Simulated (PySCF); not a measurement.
PySCF was given this input:
```python
from pyscf import gto, scf, dft, solvent

mol = gto.Mole()
mol.atom = '''
    C    -1.35146882   -1.16209131   -1.16716395
    Si    0.05567012   -0.27547083   -0.24775450
    C     1.76061901   -1.02520021   -0.62455401
    S    -0.31720582   -0.33135737    1.89576304
    S     0.05641551    1.82589495   -0.77203489
    H    -2.32392566   -0.77522206   -0.87334459
    H    -1.34427330   -2.23011564   -0.96894568
    H    -1.25140257   -1.02203429   -2.23911366
    H     1.78095891   -2.09102553   -0.41578077
    H     2.54115729   -0.55467056   -0.03208941
    H     2.01281672   -0.88631800   -1.67134172
    H    -0.28449079   -1.64916086    1.99368970
    H    -0.19247855    2.27628649    0.44614664
'''
mol.basis = '6-31g'
mol.verbose = 4
mol.build()

mf = dft.RKS(mol)
mf.xc = 'pbe0'
mf = mf.PCM()
mf.with_solvent.method = 'IEF-PCM'
mf.with_solvent.eps = 35.688
mf.with_solvent.vdw_scale = 1.0
mf.kernel()
```

Problem. What does this run give for the dipole moment, HOMO-LUMO gap, HOMO energy, Mulliken (on the basis functions themselves) charges in atom order, nuclear repulsion energy, total energy?

Solution. 
```
Quantity                                                                                                                                                                                   Value
------------------------------------------------------------------  ----------------------------------------------------------------------------------------------------------------------------
dipole moment                                                                                                                                                                             4.37 D
HOMO-LUMO gap                                                                                                                                                                            7.98 eV
HOMO energy                                                                                                                                                                             -7.15 eV
Mulliken (on the basis functions themselves) charges in atom order  C1 -0.82, Si2 0.81, C3 -0.82, S4 -0.42, S5 -0.43, H6 0.22, H7 0.22, H8 0.22, H9 0.22, H10 0.22, H11 0.22, H12 0.17, H13 0.18
nuclear repulsion energy                                                                                                                                                             361.3634 Eh
total energy                                                                                                                                                                       -1166.3379 Eh
```

Problem. Roughly what does it cost on one core?

Solution. roughly 70 core-seconds.
